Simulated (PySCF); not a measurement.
Al(Me)(OH)2(SH2) (CH₇AlO₂S), SMILES S.[CH3][Al]([OH])[OH] (of its parts, which are bonded in the computed structure), neutral, multiplicity 1.

Coordinates come from a r2SCAN-D4/def2-SVP optimisation. The structure was generated by enumeration; whether it is a known compound was not checked. The values are those of a single conformer.

All values below come from PBE/def2-TZVP in PySCF.

Isolated molecule, no solvent.

Computed frontier levels, gap, dipole moment and polarisability:
```
Quantity                                                                                                       Result
---------------------------------------------------------------------------------------------  ----------------------
highest occupied level                                                                                       -6.26 eV
lowest empty level                                                                                           -1.06 eV
orbital gap                                                                                                   5.20 eV
dipole moment                                                                                                  1.55 D
quadrupole, principal values (traceless, Buckingham form, about the centre of nuclear charge)   -5.02, 1.52, 3.50 D·Å
mean static polarisability                                                                      68.0 bohr³ (10.08 Å³)
polarisability, principal values                                                               61.7, 66.1, 76.3 bohr³
```
